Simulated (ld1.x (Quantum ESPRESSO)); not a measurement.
**americium, TM: configuration errors across variants**

ld1.x (Quantum ESPRESSO) 7.5 input, shortened:

```
&input
   title='Am', zed=95., rel=1, dft='PBE', iswitch=3,
   config='[Rn] 5f6 6d1 7s2 7p0'
 /
 &inputp
   pseudotype=2, tm=.true., lloc=0,
   nlcc=.false.
 /
3
7P  2  1   0.00   0.00  3.50  3.50  0.0
6D  3  2   1.00   0.00  2.90  2.90  0.0
7S  1  0   2.00   0.00  3.10  3.10  0.0
 &test
   configts(1)='6d1 7s2 7p0'
 /
```

All-electron excitation energies from the reference (eV): (1) 6d1 7s1 7p0 7.032; (2) 6d1 7s0 7p0 19.675; (3) 6d1 7s1.5 7p0 2.854; (4) 6d1 7s0 7p1 11.389; (5) 6d2 7s1 7p0 2.410; (6) 6d0 7s2 7p1 1.432; (7) 6d1 7s1 7p1 3.456.

A true bound ghost makes a file unfit for plane-wave use even where its test errors are small: the radial tests pick states by their node count and pass the ghost by.

Errors AE − PS in meV (a dash: test not solved or not reliable):

| change | (1) | (2) | (3) | (4) | (5) | (6) | (7) | bound ghosts |
| --- | --- | --- | --- | --- | --- | --- | --- | --- |
| base | -1.9 | +147 | -2.1 | +45 | +25 | +91 | +4.5 | none |
| all radii scaled by about 0.76 (s 2.36, p 2.68, d 2.22 bohr) | +9.3 | +240 | +0.4 | +59 | +107 | +331 | +17 | p |
| all radii scaled by about 0.85 (s 2.62, p 2.96, d 2.46 bohr) | +1.5 | +160 | -1.4 | +58 | +46 | +181 | +15 | p |
| all radii scaled by about 1.04 (s 3.24, p 3.66, d 3.02 bohr) | -1.7 | +148 | -2.1 | +37 | +26 | +95 | +2.5 | none |
| all radii scaled by about 1.17 (s 3.64, p 4.12, d 3.40 bohr) | -2.2 | +140 | -2.2 | +13 | +25 | +86 | -2.1 | none |
| all radii scaled by about 1.27 (s 3.94, p 4.46, d 3.70 bohr) | -2.8 | +124 | -2.2 | -3.4 | +27 | +79 | -5.2 | none |
| all radii scaled by about 1.39 (s 4.32, p 4.88, d 4.04 bohr) | -3.2 | +84 | -1.9 | -30 | +35 | +87 | -9.4 | none |

Give the same row for: all radii scaled by about 0.95 (s 2.94, p 3.30, d 2.74 bohr).

-2.1, +144, -2.2, +52, +26, +95, +6.5; bound ghosts: none.

Timing: 8 timed runs behind this took 2.5 to 2.6 s of wall time each (median 2.5 s), on one thread (processor not recorded).
